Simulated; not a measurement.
Results of a calculation; reference values are marked as such.
Neutral einsteinium inside a hard spherical wall (all orbitals vanish at R), configuration held at [Rn] 5f11 7s2 and not refilled when levels cross. Code: a radial shooting solver on a logarithmic mesh with Libxc functionals. Model: scalar-relativistic Kohn-Sham, LDA (Slater exchange, VWN5 correlation), spin-polarised, spherical densities, point nucleus; open shells are filled with parallel spins first (spin-orbit coupling, left out, can overturn this in heavy ions). Eigenvalues in eV for spin up, with the zero of energy where the potential of the charges vanishes at infinity; a dash marks a level that is unbound or too diffuse for the functional's potential to be trusted. A positive occupied level is held by the wall or, in an anion where self-interaction has pushed it up, behind a barrier. The pressure on the wall is -dE/dV.

[
 {"R (bohr)": "free", "E (hartree)": "-33814.7206", "kinetic (hartree)": "41296.703", "e(6s)": "-59.127", "e(6p)": "-25.229", "e(5f)": "-5.411", "e(7s)": "-4.279", "e(7p, empty)": "-0.921", "e(6d, empty)": "-0.907", "pressure (GPa)": "0"},
 {"R (bohr)": "20", "E (hartree)": "-33814.7206", "kinetic (hartree)": "41296.703", "e(6s)": "-59.127", "e(6p)": "-25.229", "e(5f)": "-5.411", "e(7s)": "-4.279", "e(7p, empty)": "-0.920", "e(6d, empty)": "-0.907", "pressure (GPa)": "< 0.0001"},
 {"R (bohr)": "5", "E (hartree)": "-33814.4782", "kinetic (hartree)": "41297.964", "e(6s)": "-55.646", "e(6p)": "-21.919", "e(5f)": "-1.935", "e(7s)": "0.708", "e(7p, empty)": "8.990", "e(6d, empty)": "3.413", "pressure (GPa)": "24.9"},
 {"R (bohr)": "4", "E (hartree)": "-33813.9285", "kinetic (hartree)": "41300.456", "e(6s)": "-51.959", "e(6p)": "-18.522", "e(5f)": "1.925", "e(7s)": "8.705", "e(7p, empty)": "22.090", "e(6d, empty)": "8.583", "pressure (GPa)": "150"},
 {"R (bohr)": "3.5", "E (hartree)": "-33813.1413", "kinetic (hartree)": "41303.978", "e(6s)": "-48.138", "e(6p)": "-14.858", "e(5f)": "6.100", "e(7s)": "18.342", "e(7p, empty)": "36.539", "e(6d, empty)": "14.239", "pressure (GPa)": "443"},
 {"R (bohr)": "2.5", "E (hartree)": "-33806.0860", "kinetic (hartree)": "41333.061", "e(6s)": "-27.227", "e(6p)": "8.602", "e(5f)": "29.831", "e(7s)": "82.583", "e(7p, empty)": "121.02", "e(6d, empty)": "49.063", "pressure (GPa)": "6340"},
 {"R (bohr)": "2", "E (hartree)": "-33789.6668", "kinetic (hartree)": "41393.992", "e(6s)": "6.660", "e(6p)": "51.755", "e(5f)": "64.684", "e(7s)": "194.19", "e(7p, empty)": "254.91", "e(6d, empty)": "109.59", "pressure (GPa)": "34000"},
 {"R (bohr)": "1.5", "E (hartree)": "-33723.0658", "kinetic (hartree)": "41623.207", "e(6s)": "123.81", "e(6p)": "202.58", "e(5f)": "158.14", "e(7s)": "528.31", "e(7p, empty)": "634.34", "e(6d, empty)": "300.78", "pressure (GPa)": "278000"}
]

Cost: 8 timed runs behind this took 0.32 to 0.42 s of wall time each (median 0.35 s), on one thread (processor not recorded).
